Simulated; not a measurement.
Reaction (ligand exchange at the Si–C bond): `C[SiH2][CH2][AlH2]` + `C=N` → `C=N[SiH2]C` + `[CH3][AlH2]`

Program: an electronic-structure code. Geometries: PBE0-D4/def2-TZVP. ΔE: electronic, gas phase. CCSD(T)/CBS is the MP2 limit (def2-TZVPP, def2-QZVPP) plus CCSD(T) − MP2 in def2-TZVPP, frozen cores. This one scheme is used for every species. DFT in def2-TZVPP. B3LYP here is the variant with VWN-RPA as its local correlation; programs differ in this. Each species was taken in one conformer, which may not be the lowest.

CCSD(T)/CBS gives -0.27 eV.

Task: Another level gave -0.25 eV. Which?
A. r2SCAN/def2-TZVPP
B. PBE0-D4/def2-TZVPP
C. HF/def2-TZVPP
D. B3LYP/def2-TZVPP

Result: B. PBE0-D4 -0.25, r2SCAN -0.31, B3LYP -0.38, HF/def2-TZVPP -0.43 eV.

Largest T1 diagnostic among the species: 0.012.

In def2-TZVPP, CCSD(T) changes the Hartree–Fock value by +0.16 eV (the triples alone add +0.02 eV) and MP2 changes it by +0.13 eV. The D4 term adds +0.04 eV with B3LYP and +0.03 eV with PBE0; it sums over pairs of atoms, weighted by their polarisabilities, and B3LYP, whose exchange is more repulsive, gets the larger term.

CCSD(T)/CBS has its own doubt, a few kJ/mol and more with outer-core shells, so smaller differences from it don't rank the levels.

Wall-clock times of runs on species here (5 to 13 atoms): PBE0-D4/def2-TZVPP single point (4 runs), 0.8 to 2.5 s each on 2 to 4 threads; CCSD(T)/def2-QZVPP single point (2 runs), 21 s to 6.2 min each on 2 threads. The processor was Intel Xeon Platinum 8488C (where recorded). Some hosts were shared, and the program was a development build.
